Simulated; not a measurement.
Reactions of C3H2S, SMILES `C#CC=S`.

Program: an electronic-structure code. Geometries: PBE0-D4/def2-TZVP. ΔE: electronic, gas phase. CCSD(T)/CBS adds triple-zeta CCSD(T) − MP2 to the extrapolated MP2 energy (def2 sets, frozen cores). This one scheme is used for every species. Functionals use def2-TZVPP. Each species was taken in one conformer, which may not be the lowest.

```tsv
reaction	revPBE-D4 (kJ/mol)	LDA (SPW92) (kJ/mol)	PBE0-D4 (kJ/mol)
`C#CC=S` + `O[SiH2]O` → `O[SiH2]OC=S` + `C#C`	29	28	28
`C#CC=S` + `[SiH3]S` → `C#CS[SiH3]` + `C=S`	39	46	38
`C#CC=S` + `O[SiH](F)[SiH3]` → `F[SiH]([SiH3])OC=S` + `C#C`	33	33	34
`C#CC=S` + CH₃OH → `C#COC` + `C=S`	82	76	78
```

Q: Give the CCSD(T)/CBS values in the same order. (Estimate.)

A: Computed: 28, 34, 33, 80 kJ/mol.

Largest T1 diagnostic: 0.016, for `C=S`.

Wall times of runs on species here: PBE0-D4/def2-TZVP vibrational analysis (10 runs), 6 s to 5 min each. They ran on 2 to 4 threads of Arm Neoverse V1 or Arm Neoverse V2 (where recorded). Some shared hosts; development build.
